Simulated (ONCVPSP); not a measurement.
# Pseudopotentials across the periodic table

Generated with ld1.x 7.5 (TM, RRKJ, ultrasoft, PAW), atompaw 4.2 or ONCVPSP 4.0.1. The cutoff is in Ry: for ld1.x and atompaw files where the sum of valence levels is converged to 10 mRy in a Bessel basis, for ONCV files where the hardest occupied wave has 1 mHa per electron of residual kinetic energy. The error is the largest all-electron minus pseudo excitation energy over each file’s own four to seven test configurations (ionisations up to +4, promotions, holes and added fractions of an electron), all of which were solved. The labels leave out finer settings (local radius, basis sizes, second energies), which also bear on the numbers. Spin-polarised tests are not counted. The rows are a selection from randomly drawn settings: files with unsolved tests, undetermined cutoffs or missed reference levels are left out.

A true bound ghost makes a file unfit for plane-wave use even where its test errors are small: the radial tests pick states by their node count and pass the ghost by.

```csv
element,potential,cutoff (Ry),largest error (meV),bound ghosts
N,"ONCV, PBEsol, scalar-relativistic, rc 0.95/2.45 (sp), local smoothed, core correction no, reference 2s2 2p3, qcut 6.1/5, projectors 2/3",166,+4299,none
Se,"ONCV, LDA (Perdew-Wang 92), scalar-relativistic, rc 1.00/1.05/1.00 (spd), local d, core correction no, reference 3s2 3p6 3d10 4s2 4p4, qcut 11.9/14.1/14.6, projectors 2/2/0",190,-23,s
Sr,"ONCV, PBE, scalar-relativistic, rc 1.95/1.70/1.75 (spd), local smoothed, core correction yes, reference 4s2 4p6 5s2, qcut 4.8/5.5/5.5, projectors 3/2/1",19,-3.5,none
Nb,"ONCV, PBEsol, scalar-relativistic, rc 1.15/2.60/2.70 (spd), local smoothed, core correction yes, reference 4s2 4p6 4d4 5p1, qcut 5.3/6.4/6.2, projectors 2/2/2",231,+2.2,s
Ag,"ONCV, PBE, scalar-relativistic, rc 1.65/1.20/1.20 (spd), local d, core correction no, reference 4s2 4p6 4d9 5s2, qcut 8.3/13.1/12.1, projectors 2/1/0",103,-8.0,none
Ac,"ONCV, PBE, scalar-relativistic, rc 2.85/2.70/4.00/4.00 (spdf), local smoothed, core correction no, reference 6s2 6p6 6d1 7s1, qcut 4.6/6.3/3.1/3, projectors 2/2/2/1",20,+20,none
```

Fill in the row for Os: ONCV, PBEsol, scalar-relativistic, rc 1.85/1.35/2.60 (spd), local smoothed, core correction yes, reference 5s2 5p6 5d6 6s2, qcut 6.6/6.4/6.2, projectors 2/2/2.

cutoff 128 Ry, largest error -22 meV, bound ghosts: none.

Fill in the row for Ge: ONCV, PBE, fully relativistic, rc 1.65/1.80/0.80 (spd), local smoothed, core correction no, reference 3d10 4s1 4p3, qcut 3.4/4.6/21.2, projectors 1/2/2.

cutoff 331 Ry, largest error +176 meV, bound ghosts: s, p3/2, p1/2.

Timing: 8 timed runs behind this took 2 to 8.6 s of wall time each (median 3.4 s), on one thread (processor not recorded).
